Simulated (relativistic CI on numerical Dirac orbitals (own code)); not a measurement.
Radial Dirac CI calculation of Am III: levels, rates and radial parameters.

Command:

```sh
python run_levels.py task.json out
```

Input:

```
atom Am  Z=95  charge=2  electrons=93
nucleus A=243  rms_radius_fm=5.9048
hamiltonian dirac-coulomb  breit=on  qed=on  c_scale=1
orbitals kli  potential=per-configuration
slater_scale 0.85
correlation p86
mixing on
configurations
  [Rn] 5f7
  [Rn] 5f6 7s
  [Rn] 5f6 6d
  [Rn] 5f6 7p
  [Rn] 5f5 6d 7s
  [Rn] 5f5 7s2
  [Rn] 5f6 5g
  [Rn] 5f6 8p
end
```

Hardware: one thread of Intel Xeon 6975P-C, on a shared host. Rates were computed among at most 500 levels.

**Question.** How large is the problem, and how long does it take?

**Answer.** 15291 determinants at the lowest M give 15291 levels; 84 SCF iterations in all; about 29 s of CPU and 0.84 GiB at the peak.
